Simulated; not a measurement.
Values are calculated unless marked as measured or tabulated.
The mean radii <r> (bohr) of the occupied orbitals of an atom or ion are listed with their occupations. Code: a radial shooting solver on a logarithmic mesh with Libxc functionals. Model: Dirac Kohn-Sham, LB94 model potential, spin-unpolarised, spherical densities, finite nucleus; Fermi nuclear charge, rms radius of each element as measured or else 0.836 A^(1/3) + 0.57 fm.

| orbital | occ. | <r> |
|---|---|---|
| 1s1/2 | 2 | 0.01527 |
| 2s1/2 | 2 | 0.06348 |
| 2p1/2 | 2 | 0.05182 |
| 2p3/2 | 4 | 0.06113 |
| 3s1/2 | 2 | 0.1648 |
| 3p1/2 | 2 | 0.1553 |
| 3p3/2 | 4 | 0.1720 |
| 3d3/2 | 4 | 0.1490 |
| 3d5/2 | 6 | 0.1540 |
| 4s1/2 | 2 | 0.3562 |
| 4p1/2 | 2 | 0.3547 |
| 4p3/2 | 4 | 0.3866 |
| 4d3/2 | 4 | 0.3825 |
| 4d5/2 | 6 | 0.3919 |
| 4f5/2 | 6 | 0.3750 |
| 4f7/2 | 4 | 0.3793 |

Name the element and its charge. Open shells, if any, fill j = l - 1/2 first.

Answer. Z = 85, astatine, charge +29: At29+ in [Kr] 4d10 4f10. The 1s radius gives Z: for a bare nucleus <r> = (2 gamma + 1)/(2Z) with gamma = sqrt(1 - (Z/c)^2), 0.01511 bohr for Z = 85, and screening makes it slightly larger (0.01527 here). The occupations add up to 56, and the charge is Z minus that.

Time and hardware: the run behind this took 0.21 s on one thread (processor not recorded).
